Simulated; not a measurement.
Species: I. Configuration: [Kr] 4d10 5s2 5p5. All-electron calculation, non-relativistic Kohn-Sham, LDA (Slater exchange, Perdew-Wang correlation), spin-polarised, spherical densities, point nucleus; open shells are filled with parallel spins first (spin-orbit coupling, left out, can overturn this in heavy ions); relativity is left out, which matters for an element this heavy. Program: a radial shooting solver on a logarithmic mesh with Libxc functionals.

Unscreened Slater integrals over Kohn-Sham orbitals (hartree). They are taken over the spin-up orbitals.

integral      value
F0(5p,5p)   0.36504
F2(5p,5p)   0.19278
F0(5p,5s)   0.39746
G1(5p,5s)   0.26222
F0(5p,4d)   0.46570
F2(5p,4d)   0.11795
G1(5p,4d)  0.034400
G3(5p,4d)  0.032120
F0(5s,5s)   0.44164
F0(5s,4d)   0.54749
G2(5s,4d)  0.057233
F0(4d,4d)   0.98554
F2(4d,4d)   0.49830
F4(4d,4d)   0.33055

Derived for the open shells (J is the average intra-shell exchange parameter used in DFT+U). 5p: J = F2/5 = 0.03856 hartree.

Timing: the run behind this needed 0.27 s of wall time on one thread (processor not recorded).
